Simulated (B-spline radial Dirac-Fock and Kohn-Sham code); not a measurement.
# Elastic and transport cross sections of neptunium for electrons

Model: relativistic (Dirac) partial waves in the static field of the Dirac-Fock atom with Furness-McCarthy exchange, without polarisation or absorption potentials. Program: a B-spline atomic structure program. σ_tr1 and σ_tr2 weight the cross section with 1 − P₁ and 1 − P₂ of cos θ; "backward" is the share scattered beyond 90°.

```tsv
energy (eV)	σ (a₀²)	σ_tr1 (a₀²)	σ_tr2 (a₀²)	σ/σ_tr1	backward (%)
3880	7.68	0.692	0.786	11.1	3.5
4650	6.96	0.552	0.662	12.6	2.9
5000	6.69	0.504	0.617	13.3	2.7
5770	6.19	0.418	0.535	14.8	2.3
6820	5.64	0.336	0.450	16.8	2.0
6840	5.63	0.334	0.449	16.8	2.0
7540	5.33	0.293	0.405	18.2	1.8
10000	4.54	0.199	0.296	22.7	1.3
14000	3.72	0.124	0.199	29.9	0.96
20000	3.01	0.0746	0.128	40.3	0.68
21000	2.92	0.0695	0.120	42.0	0.64
22300	2.81	0.0637	0.111	44.2	0.61
27300	?	?	?	?	?
29000	2.40	0.0434	0.0790	55.2	0.46
30000	2.35	0.0413	0.0756	56.8	0.44
31600	2.27	0.0383	0.0705	59.4	0.42
39300	1.99	0.0277	0.0526	71.7	0.33
43200	1.87	0.0241	0.0463	77.8	0.30
```

Question: Fill in the row for 27.3 keV.

Answer: σ = 2.49 a₀², σ_tr1 = 0.0474 a₀², σ_tr2 = 0.0856 a₀², σ/σ_tr1 = 52.4, backward 0.49 %. The ratio σ/σ_tr1 is roughly the number of elastic collisions that randomise the direction.

Values without a named source are computed, but for edge energies of neutral atoms, which are taken from tables.
